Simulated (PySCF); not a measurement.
The multiplicity was assumed; other spin states weren't computed.

Excitations are Tamm–Dancoff values on a coarser integration grid. The basis has no diffuse functions, so Rydberg states are missing or too high.

Z-matrix (Å, degrees):
```
Cu
C 1 2.0210
C 2 1.3868 1 69.98
H 3 1.0973 2 120.80 1 99.25
H 2 1.0973 3 120.79 4 -161.64
H 3 1.0973 4 115.99 2 -162.42
H 2 1.0973 5 116.07 3 -162.67
N 1 2.0260 2 107.26 5 62.90
H 8 1.0239 1 111.71 2 2.15
H 8 1.0246 9 105.39 1 -124.55
H 8 1.0246 9 105.34 10 -111.28
N 1 2.0274 2 146.37 5 -117.39
H 12 1.0239 1 117.32 2 172.12
H 12 1.0246 13 105.58 1 124.49
H 12 1.0248 13 105.55 14 110.80
```
Charge +1, spin multiplicity 1.

**Question.** Estimate the charge on the central atom (Mulliken), T1 excitation (TDA), S1–T1 gap (TDA), total energy and HOMO–LUMO gap that TPSSh-D3(BJ)/def2-TZVP // r2SCAN-D4/def2-SVP (PySCF) returns for this input.

**Answer.** 
| Property | Value |
|---|---|
| charge on the central atom (Mulliken) | 0.15 e |
| T1 excitation (TDA) | 4.31 eV |
| S1–T1 gap (TDA) | 0.84 eV |
| total energy | -49857.17 eV |
| HOMO–LUMO gap | 5.83 eV |
